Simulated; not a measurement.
**Nudged elastic band run: CH6O2Sn**

Input file:

```yaml
crystal:
  periodic: [false, false, false]
  atoms:
    - { symbol: Sn, position_ang: [-1.008924, 0.40323, 0.81235] }
    - { symbol: O, position_ang: [-0.011219, 2.118648, 0.778155] }
    - { symbol: O, position_ang: [0.243761, -1.02955, 0.24935] }
    - { symbol: C, position_ang: [0.79837, -1.032833, -1.033526] }
    - { symbol: H, position_ang: [1.445624, -0.15452, -1.226717] }
    - { symbol: H, position_ang: [-1.449387, -0.052912, 2.396608] }
    - { symbol: H, position_ang: [-2.223595, 0.627976, -0.366541] }
    - { symbol: H, position_ang: [0.744569, 2.117141, 1.37676] }
    - { symbol: H, position_ang: [0.034805, -1.062701, -1.838053] }
    - { symbol: H, position_ang: [1.425895, -1.934381, -1.148285] }
basis:
  gaussian: { orbitals: def2-SVP }
hamiltonian:
  xc: pbe0
  dispersion: d4
neb:
  order_check: false
  images: 5
  f_tol: 0.05
  max_iterations: 60
  final_atoms:
    - { symbol: Sn, position_ang: [-1.73304174, 0.75160754, 0.55407967] }
    - { symbol: O, position_ang: [0.25439169, 2.06487916, 0.60467934] }
    - { symbol: O, position_ang: [-0.01128584, -0.41711198, 0.78333634] }
    - { symbol: C, position_ang: [0.3856409, -1.42330367, -0.09294467] }
    - { symbol: H, position_ang: [0.52287278, 2.35049177, -0.27801106] }
    - { symbol: H, position_ang: [1.44058878, -1.69533879, 0.09763154] }
    - { symbol: H, position_ang: [-1.57835995, 0.71370175, -1.24856933] }
    - { symbol: H, position_ang: [0.62317802, 1.13547644, 0.7075195] }
    - { symbol: H, position_ang: [0.30210695, -1.12924446, -1.16099916] }
    - { symbol: H, position_ang: [-0.20619258, -2.35105976, 0.03337881] }
  initial_path:
    images:
      - { positions_ang: [[-1.008924, 0.40323, 0.81235], [-0.011219, 2.118648, 0.778155], [0.243761, -1.02955, 0.24935], [0.79837, -1.032833, -1.033526], [1.445624, -0.15452, -1.226717], [-1.449387, -0.052912, 2.396608], [-2.223595, 0.627976, -0.366541], [0.744569, 2.117141, 1.37676], [0.034805, -1.062701, -1.838053], [1.425895, -1.934381, -1.148285]] }
      - { positions_ang: [[-1.17421325, 0.23777622, 0.62853438], [0.07340365, 1.90931356, 0.46218723], [-0.00143136, -1.12985065, -0.20796245], [0.74962785, -1.02072955, -0.91497383], [1.2241919, 0.01250177, -0.92076797], [-1.07879924, -0.24293558, 2.16081995], [-2.28449598, 0.97279839, 0.10454853], [0.68728384, 2.03225354, 1.13414323], [0.48140267, -0.94145537, -1.71118421], [1.32292891, -1.82957432, -0.73524386]] }
      - { positions_ang: [[-1.33950251, 0.07232243, 0.44471877], [0.1580263, 1.69997911, 0.14621947], [-0.24662372, -1.23015129, -0.66527491], [0.7008857, -1.00862609, -0.79642165], [1.0027598, 0.17952354, -0.61481895], [-0.70821147, -0.43295916, 1.92503189], [-2.34539696, 1.31762077, 0.57563805], [0.62999869, 1.94736607, 0.89152647], [0.92800034, -0.82020973, -1.58431543], [1.21996283, -1.72476765, -0.32220271]] }
      - { positions_ang: [[-1.50479176, -0.09313135, 0.26090315], [0.24264896, 1.49064467, -0.1697483], [-0.49181608, -1.33045194, -1.12258736], [0.65214355, -0.99652264, -0.67786948], [0.7813277, 0.34654531, -0.30886992], [-0.33762371, -0.62298274, 1.68924384], [-2.40629793, 1.66244316, 1.04672758], [0.57271353, 1.86247861, 0.6489097], [1.37459801, -0.6989641, -1.45744664], [1.11699674, -1.61996097, 0.09083843]] }
      - { positions_ang: [[-1.58087509, 0.18844828, 0.35862866], [0.2465632, 1.68205616, 0.08839425], [-0.33163933, -1.02600529, -0.48727946], [0.56330933, -1.13878298, -0.48289454], [0.69517606, 1.01452746, -0.29858363], [0.25511378, -0.98043476, 1.15870641], [-2.13031861, 1.34619602, 0.28162861], [0.58953503, 1.62014456, 0.6684463], [1.01710099, -0.84239088, -1.35863081], [0.67593363, -1.86366057, 0.07168522]] }
      - { positions_ang: [[-1.65695842, 0.47002791, 0.45635417], [0.25047744, 1.87346766, 0.34653679], [-0.17146259, -0.72155864, 0.14802844], [0.47447512, -1.28104333, -0.28791961], [0.60902442, 1.68250962, -0.28829735], [0.84785128, -1.33788677, 0.62816897], [-1.85433928, 1.02994888, -0.48347036], [0.60635652, 1.3778105, 0.6879829], [0.65960397, -0.98581767, -1.25981499], [0.23487052, -2.10736016, 0.05253202]] }
      - { positions_ang: [[-1.73304174, 0.75160754, 0.55407967], [0.25439169, 2.06487916, 0.60467934], [-0.01128584, -0.41711198, 0.78333634], [0.3856409, -1.42330367, -0.09294467], [0.52287278, 2.35049177, -0.27801106], [1.44058878, -1.69533879, 0.09763154], [-1.57835995, 0.71370175, -1.24856933], [0.62317802, 1.13547644, 0.7075195], [0.30210695, -1.12924446, -1.16099916], [-0.20619258, -2.35105976, 0.03337881]] }
```

Command:

```bash
$ dft run input.yaml --threads 2 --pin off --max-ram 3072MiB --backend cpu --events-out ev --progress --plain --runs-dir out
```

Output, in part (warnings, iteration lines):

```
NEB end point (image 0): max|allowed force component| = 2.080e-2 eV/Å (the criterion of neb.relax_end_points is 1.000e-2)
NEB end point (image 6): max|allowed force component| = 5.460e-3 eV/Å (the criterion of neb.relax_end_points is 1.000e-2)
NEB iter   1: max|band force component| = 8.152e1 eV/Å  barrier→ = 29.0143 eV  barrier← = 29.5152 eV  Δτ_max = 0.2000 Å  (196 SCF iters)
NEB iter   2: max|band force component| = 6.180e1 eV/Å  barrier→ = 15.9971 eV  barrier← = 16.4981 eV  Δτ_max = 0.2000 Å  (181 SCF iters)
NEB iter   3: max|band force component| = 2.304e1 eV/Å  barrier→ = 7.5202 eV  barrier← = 8.0211 eV  Δτ_max = 0.2000 Å  (170 SCF iters)
NEB iter   4: max|band force component| = 1.254e1 eV/Å  barrier→ = 4.3045 eV  barrier← = 4.8054 eV  Δτ_max = 0.2000 Å  (163 SCF iters)
NEB iter   5: max|band force component| = 3.676e0 eV/Å  barrier→ = 3.2560 eV  barrier← = 3.7569 eV  Δτ_max = 0.2000 Å  (158 SCF iters)
NEB iter   6: max|band force component| = 2.806e0 eV/Å  barrier→ = 2.8803 eV  barrier← = 3.3812 eV  Δτ_max = 0.2000 Å  (162 SCF iters)
NEB iter   7: max|band force component| = 4.572e0 eV/Å  barrier→ = 2.9863 eV  barrier← = 3.4872 eV  Δτ_max = 0.1004 Å  (154 SCF iters)
NEB iter   8: max|band force component| = 2.745e0 eV/Å  barrier→ = 2.6096 eV  barrier← = 3.1105 eV  Δτ_max = 0.1000 Å  (153 SCF iters)
NEB iter   9: max|band force component| = 1.883e0 eV/Å  barrier→ = 2.4461 eV  barrier← = 2.9470 eV  Δτ_max = 0.1009 Å  (154 SCF iters)
NEB iter  10: max|band force component| = 6.716e-1 eV/Å  barrier→ = 2.2873 eV  barrier← = 2.7883 eV  Δτ_max = 0.2000 Å  (151 SCF iters)
NEB iter  11: max|band force component| = 1.764e0 eV/Å  barrier→ = 2.0689 eV  barrier← = 2.5699 eV  Δτ_max = 0.1023 Å  (149 SCF iters)
NEB iter  12: max|band force component| = 1.926e0 eV/Å  barrier→ = 1.8995 eV  barrier← = 2.4005 eV  Δτ_max = 0.0503 Å  (150 SCF iters)
NEB iter  13: max|band force component| = 1.560e0 eV/Å  barrier→ = 1.7555 eV  barrier← = 2.2564 eV  Δτ_max = 0.1020 Å  (154 SCF iters)
NEB iter  14: max|band force component| = 2.131e0 eV/Å  barrier→ = 1.4638 eV  barrier← = 1.9647 eV  Δτ_max = 0.0999 Å  (150 SCF iters)
NEB iter  15: max|band force component| = 2.903e0 eV/Å  barrier→ = 1.3474 eV  barrier← = 1.8484 eV  Δτ_max = 0.0499 Å  (151 SCF iters)
NEB iter  16: max|band force component| = 1.776e0 eV/Å  barrier→ = 1.1775 eV  barrier← = 1.6784 eV  Δτ_max = 0.0993 Å  (154 SCF iters)
NEB iter  17: max|band force component| = 1.223e0 eV/Å  barrier→ = 0.8939 eV  barrier← = 1.3949 eV  Δτ_max = 0.0998 Å  (151 SCF iters)
NEB iter  18: max|band force component| = 8.100e-1 eV/Å  barrier→ = 0.7955 eV  barrier← = 1.2965 eV  Δτ_max = 0.2000 Å  (149 SCF iters)
NEB iter  19: max|band force component| = 6.278e-1 eV/Å  barrier→ = 0.6177 eV  barrier← = 1.1187 eV  Δτ_max = 0.1960 Å  (146 SCF iters)
NEB iter  20: max|band force component| = 1.207e0 eV/Å  barrier→ = 0.4177 eV  barrier← = 0.9187 eV  Δτ_max = 0.1004 Å  (150 SCF iters)
NEB iter  21: max|band force component| = 6.644e-1 eV/Å  barrier→ = 0.4966 eV  barrier← = 0.9976 eV  Δτ_max = 0.2000 Å  (148 SCF iters)
NEB iter  22: max|band force component| = 1.200e0 eV/Å  barrier→ = 0.4022 eV  barrier← = 0.9031 eV  CI = image 3  Δτ_max = 0.2000 Å  (144 SCF iters)
NEB iter  23: max|band force component| = 1.247e0 eV/Å  barrier→ = 0.7291 eV  barrier← = 1.2300 eV  CI = image 3  Δτ_max = 0.2000 Å  (151 SCF iters)
NEB iter  24: max|band force component| = 2.502e0 eV/Å  barrier→ = 1.6575 eV  barrier← = 2.1584 eV  CI = image 3  Δτ_max = 0.1014 Å  (150 SCF iters)
NEB iter  25: max|band force component| = 2.235e0 eV/Å  barrier→ = 2.1092 eV  barrier← = 2.6101 eV  CI = image 3  Δτ_max = 0.2000 Å  (151 SCF iters)
NEB iter  26: max|band force component| = 3.040e0 eV/Å  barrier→ = 3.0348 eV  barrier← = 3.5358 eV  CI = image 3  Δτ_max = 0.1990 Å  (149 SCF iters)
NEB iter  27: max|band force component| = 1.977e0 eV/Å  barrier→ = 3.5457 eV  barrier← = 4.0467 eV  CI = image 3  Δτ_max = 0.1997 Å  (151 SCF iters)
NEB iter  28: max|band force component| = 1.985e0 eV/Å  barrier→ = 3.8379 eV  barrier← = 4.3388 eV  CI = image 3  Δτ_max = 0.1931 Å  (151 SCF iters)
NEB iter  29: max|band force component| = 8.652e-1 eV/Å  barrier→ = 3.5762 eV  barrier← = 4.0771 eV  CI = image 3  Δτ_max = 0.1685 Å  (152 SCF iters)
NEB iter  30: max|band force component| = 9.957e-1 eV/Å  barrier→ = 3.4716 eV  barrier← = 3.9725 eV  CI = image 3  Δτ_max = 0.0817 Å  (152 SCF iters)
NEB iter  31: max|band force component| = 8.818e-1 eV/Å  barrier→ = 3.4036 eV  barrier← = 3.9045 eV  CI = image 3  Δτ_max = 0.1399 Å  (153 SCF iters)
NEB iter  32: max|band force component| = 7.194e-1 eV/Å  barrier→ = 3.3091 eV  barrier← = 3.8100 eV  CI = image 3  Δτ_max = 0.1497 Å  (149 SCF iters)
NEB iter  33: max|band force component| = 9.432e-1 eV/Å  barrier→ = 3.2069 eV  barrier← = 3.7078 eV  CI = image 3  Δτ_max = 0.1602 Å  (146 SCF iters)
NEB iter  34: max|band force component| = 1.218e0 eV/Å  barrier→ = 3.0865 eV  barrier← = 3.5875 eV  CI = image 3  Δτ_max = 0.0800 Å  (152 SCF iters)
NEB iter  35: max|band force component| = 1.646e0 eV/Å  barrier→ = 3.0341 eV  barrier← = 3.5350 eV  CI = image 3  Δτ_max = 0.0802 Å  (147 SCF iters)
NEB iter  36: max|band force component| = 1.566e0 eV/Å  barrier→ = 2.9190 eV  barrier← = 3.4199 eV  CI = image 3  Δτ_max = 0.1602 Å  (153 SCF iters)
NEB iter  37: max|band force component| = 1.610e0 eV/Å  barrier→ = 2.6825 eV  barrier← = 3.1834 eV  CI = image 3  Δτ_max = 0.2000 Å  (152 SCF iters)
NEB iter  38: max|band force component| = 1.302e0 eV/Å  barrier→ = 2.3644 eV  barrier← = 2.8653 eV  CI = image 3  Δτ_max = 0.2000 Å  (156 SCF iters)
NEB iter  39: max|band force component| = 1.994e0 eV/Å  barrier→ = 2.0467 eV  barrier← = 2.5477 eV  CI = image 3  Δτ_max = 0.1005 Å  (155 SCF iters)
NEB iter  40: max|band force component| = 1.836e0 eV/Å  barrier→ = 1.8883 eV  barrier← = 2.3892 eV  CI = image 3  Δτ_max = 0.2000 Å  (150 SCF iters)
NEB iter  41: max|band force component| = 1.538e0 eV/Å  barrier→ = 1.6126 eV  barrier← = 2.1135 eV  CI = image 3  Δτ_max = 0.2000 Å  (150 SCF iters)
NEB iter  42: max|band force component| = 1.290e0 eV/Å  barrier→ = 1.4080 eV  barrier← = 1.9089 eV  CI = image 3  Δτ_max = 0.1986 Å  (151 SCF iters)
NEB iter  43: max|band force component| = 1.676e0 eV/Å  barrier→ = 1.3205 eV  barrier← = 1.8215 eV  CI = image 3  Δτ_max = 0.1001 Å  (157 SCF iters)
NEB iter  44: max|band force component| = 1.086e0 eV/Å  barrier→ = 1.2524 eV  barrier← = 1.7534 eV  CI = image 3  Δτ_max = 0.1995 Å  (148 SCF iters)
NEB iter  45: max|band force component| = 8.034e-1 eV/Å  barrier→ = 1.2230 eV  barrier← = 1.7240 eV  CI = image 3  Δτ_max = 0.1961 Å  (152 SCF iters)
NEB iter  46: max|band force component| = 6.003e-1 eV/Å  barrier→ = 1.1837 eV  barrier← = 1.6846 eV  CI = image 3  Δτ_max = 0.2000 Å  (153 SCF iters)
NEB iter  47: max|band force component| = 6.919e-1 eV/Å  barrier→ = 1.1995 eV  barrier← = 1.7004 eV  CI = image 3  Δτ_max = 0.1010 Å  (143 SCF iters)
NEB iter  48: max|band force component| = 6.278e-1 eV/Å  barrier→ = 1.1599 eV  barrier← = 1.6609 eV  CI = image 3  Δτ_max = 0.1002 Å  (153 SCF iters)
NEB iter  49: max|band force component| = 8.837e-1 eV/Å  barrier→ = 1.1384 eV  barrier← = 1.6394 eV  CI = image 3  Δτ_max = 0.0500 Å  (147 SCF iters)
NEB iter  50: max|band force component| = 7.402e-1 eV/Å  barrier→ = 1.1632 eV  barrier← = 1.6641 eV  CI = image 3  Δτ_max = 0.0501 Å  (148 SCF iters)
NEB iter  51: max|band force component| = 5.786e-1 eV/Å  barrier→ = 1.1605 eV  barrier← = 1.6614 eV  CI = image 3  Δτ_max = 0.0500 Å  (156 SCF iters)
NEB iter  52: max|band force component| = 6.968e-1 eV/Å  barrier→ = 1.1776 eV  barrier← = 1.6786 eV  CI = image 3  Δτ_max = 0.1002 Å  (150 SCF iters)
NEB iter  53: max|band force component| = 7.737e-1 eV/Å  barrier→ = 1.1975 eV  barrier← = 1.6985 eV  CI = image 3  Δτ_max = 0.2000 Å  (145 SCF iters)
NEB iter  54: max|band force component| = 2.796e0 eV/Å  barrier→ = 1.7019 eV  barrier← = 2.2029 eV  CI = image 4  Δτ_max = 0.1010 Å  (152 SCF iters)
NEB iter  55: max|band force component| = 2.630e0 eV/Å  barrier→ = 1.4621 eV  barrier← = 1.9631 eV  CI = image 4  Δτ_max = 0.2000 Å  (154 SCF iters)
NEB iter  56: max|band force component| = 2.068e0 eV/Å  barrier→ = 1.2176 eV  barrier← = 1.7185 eV  CI = image 2  Δτ_max = 0.2000 Å  (151 SCF iters)
NEB iter  57: max|band force component| = 2.705e0 eV/Å  barrier→ = 1.9413 eV  barrier← = 2.4423 eV  CI = image 4  Δτ_max = 0.1004 Å  (160 SCF iters)
NEB iter  58: max|band force component| = 1.968e0 eV/Å  barrier→ = 1.5681 eV  barrier← = 2.0691 eV  CI = image 4  Δτ_max = 0.2000 Å  (150 SCF iters)
NEB iter  59: max|band force component| = 7.215e0 eV/Å  barrier→ = 1.9860 eV  barrier← = 2.4869 eV  CI = image 3  Δτ_max = 0.1008 Å  (155 SCF iters)
NEB iter  60: max|band force component| = 5.518e0 eV/Å  barrier→ = 1.6376 eV  barrier← = 2.1386 eV  CI = image 3  Δτ_max = 0.2000 Å  (152 SCF iters)
Error: NEB band did not converge after 60 iterations: max|band force component| = 5.52e0 eV/Å (threshold 5.0e-2); raise `neb.max_iterations` in a new run, which can start from the last band evaluated (`neb.initial_path`, with `crystal.atoms` and `neb.final_atoms` set to its first and last images), …
```

It did not converge within its limit. The band didn't meet its force threshold, so its energies are provisional: the largest band force was still 5.52 eV/Å, and over the last iterations the top moved between 1.57 and 1.99 eV. Neighbouring images lie up to 2.8 Å apart, so the band is torn or far too coarse. The orbitals stay closed-shell, which can raise the energy where a bond breaks towards radicals; this wasn't checked here.

Final band (atoms are numbered from 1 in the order of the input):

```csv
image,path coordinate (Å),energy (eV),Sn1–H6 (Å),C4–H5 (Å),O2–H5 (Å)
0,0.00,0.00,1.71,1.11,3.36
1,2.77,0.07,1.72,1.11,3.58
2,5.54,1.42,1.94,1.16,3.59
3,8.34,1.64,4.80,2.66,3.75
4,11.15,1.40,3.18,1.76,1.18
5,13.45,-0.39,3.97,2.35,1.00
6,15.74,-0.50,4.03,3.78,0.97
```

The run took 12 min on 2 threads of Arm Neoverse V2, on a shared host, peak memory 0.22 GiB.
